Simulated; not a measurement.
`C[O][In]([CH3])[F]` + `N[SiH]([SeH])Br` → `[CH3][In]([F])[SeH]` + `CO[SiH](N)Br`  (redistribution)

Program: an electronic-structure code. Geometries: PBE0-D4/def2-TZVP. ΔE: electronic, gas phase. CBS: MP2 limit from def2 TZ/QZ plus the TZ coupled-cluster correction, frozen cores. DFT in def2-TZVPP. B3LYP here is the variant with VWN-RPA as its local correlation; programs differ in this. def2 core potentials past Kr. For Br, In, Se outer-core shells are correlated without core-valence functions, which leaves a few kJ/mol of doubt a bond. Scalar relativity is left out up to krypton. One conformer a species, not always the lowest.

`C[O][In]([CH3])[F]`:

```xyz
11

C     2.147    0.651   -0.891
O     1.275   -0.333   -0.384
In   -0.563    0.071    0.183
C    -2.116   -1.128    0.976
F    -0.816    1.996   -0.117
H     1.698    1.649   -0.935
H     2.464    0.377   -1.904
H     3.044    0.709   -0.263
H    -2.299   -1.972    0.313
H    -3.015   -0.521    1.067
H    -1.819   -1.500    1.956
```

`N[SiH]([SeH])Br`:

Cartesian coordinates in Å:
```
N -1.303 0.391 0.522
Si 0.268 0.316 -0.115
Se 0.248 -1.443 -1.543
Br 1.923 0.010 1.364
H -1.642 1.244 0.936
H -1.731 -0.424 0.931
H 0.559 1.622 -0.740
H 1.677 -1.716 -1.355
```

`[CH3][In]([F])[SeH]`:

Z-matrix (Å, degrees):
```
C
In 1 2.128
H 1 1.088 2 110.8
H 1 1.090 2 108.6 3 120.7
H 1 1.090 2 108.5 3 -121.0
F 2 1.963 1 115.7 3 172.2
Se 2 2.488 1 136.3 3 -7.9
H 7 1.470 2 89.5 1 -180.0
```

`CO[SiH](N)Br`:

Cartesian coordinates in Å:
```
C 0.495 1.689 -0.767
O 0.353 0.724 0.252
Si -0.174 -0.801 0.013
N -0.296 -1.687 1.446
Br -2.206 -0.679 -0.896
H -0.479 1.967 -1.181
H 1.132 1.325 -1.581
H 0.960 2.575 -0.331
H 0.719 -1.501 -0.936
H 0.519 -2.103 1.865
H -1.024 -1.509 2.117
```

| level | ΔE (kJ/mol) | difference from CCSD(T)/CBS |
| --- | --- | --- |
| B3LYP-D4 | -131.5 | -4.2 |
| ωB97M-V | -133.9 | -6.6 |
| B2PLYP | -132.2 | -4.9 |
| r2SCAN | -129.5 | -2.2 |
| PBE0 | -129.3 | -2.0 |
| B3LYP | -133.3 | -6.0 |
| HF/def2-TZVPP | -155.4 | -28.1 |
| MP2/def2-TZVPP | -131.0 | -3.7 |
| SCS-MP2/def2-TZVPP | -131.4 | -4.1 |
| CCSD/def2-TZVPP | -135.6 | -8.3 |
| CCSD(T)/def2-TZVPP | -131.4 | -4.1 |
| MP2/def2-QZVPP | -128.6 | -1.3 |
| SCS-MP2/def2-QZVPP | -129.2 | -1.9 |
| HF/CBS(def2) | -155.3 | -28.0 |
| MP2/CBS(def2) | -126.9 | 0.4 |
| CCSD/CBS(def2) | -131.5 | -4.2 |
| CCSD(T)/CBS | -127.3 | 0 |

Largest T1 diagnostic among the species: 0.016.

In def2-TZVPP, CCSD(T) changes the Hartree–Fock value by +24.1 kJ/mol (the triples alone add +4.2 kJ/mol) and MP2 changes it by +24.5 kJ/mol. From PBE to PBE0 (25 % exact exchange), in def2-TZVPP and without D4, ΔE moves by −11.3 kJ/mol.

CCSD(T)/CBS has its own doubt, a few kJ/mol and more with outer-core shells, so smaller differences from it don't rank the levels.

Wall-clock times of runs on species here (8 to 11 atoms): PBE0-D4/def2-TZVPP single point (4 runs), 3.1 to 7.5 s each on 2 to 4 threads; B3LYP-D4/def2-TZVPP single point (4 runs), 4.6 to 11 s each on 2 to 4 threads; wB97M-V/def2-TZVPP single point (4 runs), 11 to 22 s each on 2 to 4 threads; MP2/def2-QZVPP single point (4 runs), 4.8 to 28 s each on 2 to 4 threads, plus one NVIDIA H100 GPU for one of the runs; PBE0-D4/def2-TZVP vibrational analysis (3 runs), 1.9 to 2.9 min each on 4 threads; CCSD(T)/def2-TZVPP single point (4 runs), 5.5 s to 5.6 min each on 2 to 4 threads, plus one NVIDIA H100 GPU for one of the runs. They ran on various AMD EPYC and Arm Neoverse processors (where recorded). Some hosts and some GPUs were shared, and the program was a development build.
